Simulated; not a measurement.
Computed with an electronic-structure code on PBE0-D4/def2-TZVP structures; ΔE is electronic, products minus reactants. CCSD(T)/CBS adds triple-zeta CCSD(T) − MP2 to the extrapolated MP2 energy (def2 sets, frozen cores). This one scheme is used for every species. DFT in def2-TZVPP. HSE06 is defined as in plane-wave codes. Each species was taken in one conformer, which may not be the lowest.

Consider the cleavage of the Si–Si bond: `[SiH3][SiH]1[O][AlH]1` + `CCS` → `CCS[SiH3]` + `[O]1[AlH][SiH2]1`.

`[SiH3][SiH]1[O][AlH]1`:

Cartesian coordinates in Å:
```
Si -0.877 1.085 1.049
Si 0.363 0.195 -0.725
O 1.611 -0.871 -0.295
Al 0.663 -2.010 -1.203
H -2.071 1.778 0.491
H -1.335 -0.009 1.947
H -0.094 2.064 1.853
H 0.810 1.305 -1.618
H 0.930 -3.536 -1.499
```

`CCS`:

Z-matrix (Å, degrees):
```
C
C 1 1.514
H 1 1.094 2 110.6
H 1 1.091 2 111.0 3 120.4
H 1 1.093 2 111.0 3 -119.6
S 2 1.813 1 114.1 3 -177.2
H 2 1.092 1 111.5 3 58.7
H 2 1.093 1 110.8 3 -60.2
H 6 1.343 2 96.8 1 -62.2
```

`CCS[SiH3]`:

```xyz
12

C    -1.994    0.016    0.688
C    -0.501    0.183    0.490
S     0.002   -0.612   -1.076
Si    2.082   -0.189   -1.023
H    -2.553    0.479   -0.127
H    -2.304    0.487    1.625
H    -2.268   -1.040    0.730
H     0.052   -0.279    1.311
H    -0.233    1.241    0.448
H     2.664   -0.783   -2.251
H     2.333    1.278   -0.998
H     2.720   -0.782    0.183
```

`[O]1[AlH][SiH2]1`:

```xyz
6

O    -0.436    0.327   -0.948
Al   -1.275   -0.180    0.490
Si    0.932    0.010   -0.010
H    -2.824   -0.289    0.770
H     1.810   -1.067   -0.546
H     1.794    1.198    0.244
```

```csv
level,ΔE (kJ/mol),difference from CCSD(T)/CBS
revPBE-D4,-40.6,9.3
r2SCANh-D4,-47.1,2.8
HSE06-D4,-41.7,8.2
B2PLYP,-49.8,0.1
r2SCAN,-45.9,4.0
PBE0,-41.1,8.8
r2SCAN0,-48.1,1.8
HF/def2-SVP,-52.9,-3.0
CCSD/def2-SVP,-44.5,5.4
CCSD/def2-TZVPP,-48.4,1.5
CCSD(T)/CBS,-49.9,0
```

(1) What do rigid-rotor, harmonic-oscillator terms from PBE0-D4/def2-TZVP frequencies (298.15 K, 1 bar) make of the CCSD(T)/CBS value? (Estimate.)

Largest T1 diagnostic among the species: 0.016.

Results:

(1) The calculation gave: ΔZPE = +1.5 kJ/mol, ΔH = -49.6 kJ/mol, ΔS = -4 J/(mol·K), ΔG = -48.3 kJ/mol. Modes under 50 cm⁻¹ make the entropy rough.

From BLYP to BHLYP (50 % exact exchange), in def2-TZVPP and without D4, ΔE moves by −9.4 kJ/mol. Leaving LDA and LC-ωPBE aside and taking each functional with its dispersion term where it has one, the values, not all of them listed here, spread over 15.2 kJ/mol, from ωB97M-V to PBE-D4. At CCSD(T), def2-SVP lies +6.0 kJ/mol from the extrapolated value and def2-TZVPP +2.1 kJ/mol.

CCSD(T)/CBS has its own doubt, a few kJ/mol and more with outer-core shells, so smaller differences from it don't rank the levels.

Wall times of runs on species here (6 to 12 atoms): CCSD(T)/def2-SVP single point (4 runs), 0.7 to 11 s each on 2 to 4 threads; PBE-D4/def2-TZVPP single point (4 runs), 1.6 to 6 s each on 2 to 4 threads; PBE0-D4/def2-TZVPP single point (4 runs), 1.6 to 7.5 s each on 2 to 4 threads; B97M-V/def2-TZVPP single point (4 runs), 3.8 to 17 s each on 2 to 4 threads; CCSD(T)/def2-TZVPP single point (4 runs), 6 to 66 s each on 2 to 4 threads, plus one NVIDIA H100 GPU for one of the runs; PBE0-D4/def2-TZVP vibrational analysis (4 runs), 44 s to 6.6 min each on 2 to 4 threads. They ran on various Arm Neoverse and Intel Xeon processors (where recorded). Some hosts and some GPUs were shared, so the times are rough. The program was a development build.
